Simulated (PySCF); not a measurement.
Identify the unknown among the candidates.

All candidates are C2H11FN2Si2.

* Triplet: lowest triplet excitation (Tamm–Dancoff): 4.99 eV [TDA CAM-B3LYP/def2-SVPD]
* 1H NMR: chemical shifts (computed TMS as zero) by class: 5.66 (2 H), 5.06 (2 H), 2.66 (2 H), 2.52 (2 H), 0.75 (2 H), -1.40 (1 H) ppm [GIAO PBE0/pcSseg-1]
* UV, first state: lowest singlet excitation: 5.25 eV (236 nm, f = 0.001) [TDDFT CAM-B3LYP/def2-SVPD]
* Dipole: 2.02 D [CAM-B3LYP/def2-SVPD]
* 13C NMR: chemical shifts (computed TMS as zero) by class: 55.6 (1 C), 50.9 (1 C) ppm [GIAO PBE0/pcSseg-1]
* Rotational structure: rotational constants A, B, C: 4.177, 0.639, 0.597 GHz [GFN2-xTB]

Gas-phase values; electronic properties from PySCF, density fitting. Levels stand in brackets. Geometry: GFN2-xTB, one conformer, isolated molecule. NMR values are class means; diastereotopic atoms form classes of their own.

Question: Which candidate is it?
A. `N[Si@H](F)NCC[SiH3]`
B. `CN(C)[Si@H](F)N[SiH3]`
C. `NCC[SiH2]N[SiH2]F`
D. `NCCN[SiH2][SiH2]F`

Answer: D. It is `NCCN[SiH2][SiH2]F`. Numbering: `[NH2:1][CH2:2][CH2:3][NH:4][SiH2:5][SiH2:6][F:7]`. Its formula, C2H11FN2Si2, gives 0 degrees of unsaturation, so no ring and no π bond. 2 carbons fall into 2 classes; from least to most shielded: sp3 carbon bound to nitrogen [C3] (55.6 ppm), sp3 carbon bound to nitrogen [C2] (50.9 ppm). Hydrogen classes from least to most shielded: 2 H on a fluorine-bound silicon, Si6 (5.66 ppm), 2 H on an SiH2 silicon, Si5 (5.06 ppm), 2 H on an sp3 carbon bound to nitrogen, C3 (2.66 ppm, a mean of values up to 1.3 ppm apart in this geometry), 2 H on an sp3 carbon bound to nitrogen, C2 (2.52 ppm, a mean of values up to 0.6 ppm apart in this geometry), 2 H on a primary amine nitrogen, N1 (0.75 ppm, a mean of values up to 2.1 ppm apart in this geometry), 1 H on a silicon-bound nitrogen, N4 (-1.40 ppm). The optimised geometry has point group C1 and is an asymmetric top.

The others, at the same levels:
- `NCC[SiH2]N[SiH2]F` fails: its computed 13C shifts are 44.0 (1 C), 26.4 (1 C) ppm, 1H shifts are 5.30 (2 H), 4.96 (2 H), 3.05 (2 H), 1.19 (2 H), 0.42 (2 H), -0.09 (1 H) ppm and rotational constant A is 6.653 GHz (against 4.177 GHz).
- `N[Si@H](F)NCC[SiH3]` fails: its computed 13C shifts are 42.6 (1 C), 19.4 (1 C) ppm, 1H shifts are 4.90 (1 H), 3.93 (3 H), 3.45 (1 H), 2.86 (1 H), 1.57 (1 H), 1.18 (1 H), 0.87 (1 H), 0.46 (2 H) ppm and lowest singlet excitation is 6.70 eV (185 nm, f = 0.014) (against 5.25 eV).
- `CN(C)[Si@H](F)N[SiH3]` fails: it has 1 carbon class against 2; its computed 13C shifts are 38.4 (2 C) ppm, 1H shifts are 4.80 (1 H), 4.75 (3 H), 2.63 (6 H), 0.53 (1 H) ppm and rotational constant A is 3.244 GHz (against 4.177 GHz).

Each candidate is one conformer, not necessarily the lowest. Dipoles, sizes and rotational constants follow the conformer. The torsions of the flexible species, by atom-mapped SMILES:
- `[NH2:1][Si@H:2]([F:3])[NH:4][CH2:5][CH2:6][SiH3:7]`: N1–Si2–N4–C5 179°, Si2–N4–C5–C6 -75°, N4–C5–C6–Si7 -58°, H–N1–Si2–F3 -42°, H–N1–Si2–F3 -179°
- `[CH3:1][N:2]([CH3:3])[Si@H:4]([F:5])[NH:6][SiH3:7]`: C1–N2–Si4–F5 170°, N2–Si4–N6–Si7 -177°

The conformers of `NCCN[SiH2][SiH2]F` and `NCC[SiH2]N[SiH2]F` aren't listed.

Wall-clock times with 18 atoms in the input: PBE0/pcSseg-1 NMR shielding (4 runs), 26 to 69 s each; TDDFT PBE0/def2-SVPD, 88 s; TDDFT CAM-B3LYP/def2-SVPD (2 runs), 1.8 to 2 min each. They ran on one thread of Arm Neoverse N1 (where recorded). The times give a sense of scale, and aren't a controlled comparison. Some hosts were shared with other jobs.
